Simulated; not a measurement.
Ionisation ladder of iridium, from Ir44+ to Ir65+. Each ion is in the ground configuration listed by NIST, and IE = E(next ion) - E(this ion). All-electron calculation, scalar-relativistic Kohn-Sham, exchange-only LDA, spin-polarised, spherical densities, point nucleus; open shells are filled with parallel spins first (spin-orbit coupling, left out, can overturn this in heavy ions). Program: a radial shooting solver on a logarithmic mesh with Libxc functionals.

species      configuration  IE, Delta-SCF (eV)  <r> HOMO (bohr)  IE, NIST (eV)       kind  error (eV)
Ir44+    [Ar] 3d10 4s2 4p3              2300.7            0.386           2258     theory       +42.7
Ir45+    [Ar] 3d10 4s2 4p2              2358.8            0.384           2435     theory       -76.2
Ir46+    [Ar] 3d10 4s2 4p1              2416.1            0.382           2500     theory       -83.9
Ir47+        [Ar] 3d10 4s2              2666.8            0.370           2656     theory       +10.8
Ir48+        [Ar] 3d10 4s1              2732.3            0.369           2720  semi-emp.       +11.9
Ir49+            [Ar] 3d10              4569.5            0.168           4540     theory       +29.5
Ir50+             [Ar] 3d9              4703.1            0.166           4668     theory       +35.1
Ir51+             [Ar] 3d8              4837.6            0.165           4806     theory       +31.6
Ir52+             [Ar] 3d7              4973.0            0.164           4952     theory       +21.0
Ir53+             [Ar] 3d6              5109.0            0.163           5092     theory       +17.0
Ir54+             [Ar] 3d5              5285.1            0.161           5229     theory       +56.1
Ir55+             [Ar] 3d4              5426.7            0.160           5466     theory       -39.3
Ir56+             [Ar] 3d3              5569.3            0.159           5609     theory       -39.7
Ir57+             [Ar] 3d2              5712.7            0.158           5765     theory       -52.3
Ir58+             [Ar] 3d1              5856.7            0.157           5910     theory       -53.3
Ir59+                 [Ar]              6437.7            0.176           6315     theory      +122.7
Ir60+         [Ne] 3s2 3p5              6564.5            0.175           6441     theory      +123.5
Ir61+         [Ne] 3s2 3p4              6689.4            0.175           6580     theory      +109.4
Ir62+         [Ne] 3s2 3p3              6853.2            0.174           6708     theory      +145.2
Ir63+         [Ne] 3s2 3p2              6982.9            0.173           7274     theory      -291.1
Ir64+         [Ne] 3s2 3p1              7110.8            0.172           7421     theory      -310.2
Ir65+             [Ne] 3s2              7729.3            0.174           7710     theory       +19.3

Reference values: NIST Atomic Spectra Database (exp. = measured, semi-emp. = semi-empirical, theory = theoretical value adopted there). Errors are taken from the NIST values before rounding. The ionisation energy per charge of the ion left behind rises most, in proportion, at Ir49+ ([Ar] 3d10), from 55.761 to 91.391 eV. Open shells are spherical and high-spin; term and fine-structure splittings are not resolved. Spin-orbit splitting is averaged out at the scalar-relativistic level.

Cost: 23 timed runs behind this took 0.08 to 0.18 s of wall time each (median 0.12 s), on one thread (processor not recorded).
